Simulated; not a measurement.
Effect of the nuclear size on the curium ion Cm+, [Rn] 5f7 7s2. Method: Dirac Kohn-Sham, exchange-only LDA, spin-unpolarised, spherical densities, finite nucleus; open shells fill j = l - 1/2 first; Fermi nuclear charge, rms radius 5.8153 fm; computed with a radial shooting solver on a logarithmic mesh with Libxc functionals. The rms radius is varied about that value; shifts are against it.

rms radius (fm)  total energy shift (eV)  density at nucleus (e/bohr^3)  1s1/2 shift (meV)  2s1/2 shift (meV)  5p1/2 shift (meV)  6s1/2 shift (meV)  6p1/2 shift (meV)  7s1/2 shift (meV)  7p1/2 (empty) shift (meV)
4.8383                              -167                      9.686e+06             -63900             -11200              -10.4              -35.8               1.18              -3.07                       1.16
5.3036                             -89.0                      9.145e+06             -34000              -5990              -5.54              -19.1              0.627              -1.63                      0.616
5.8153                                 0                      8.633e+06              0.000              0.000              0.000              0.000              0.000              0.000                      0.000
6.077                               46.7                      8.398e+06              17800               3140               2.92              10.00             -0.326              0.857                     -0.323
7.054                                228                      7.647e+06              87000              15300               14.3               48.7              -1.57               4.17                      -1.57

Slopes of the eigenvalues against <r^2> in GHz/fm^2, as finite differences over the two radii next to the reference (eigenvalue slopes, not the field-shift constants of lines): 1s1/2 1420000, 2s1/2 251000, 5p1/2 232, 6s1/2 799, 6p1/2 -26.2, 7s1/2 68.4, 7p1/2 (empty) -25.8.

Cost: 5 timed runs behind this needed 0.17 to 0.18 s of wall time each (median 0.18 s), on one thread (processor not recorded).
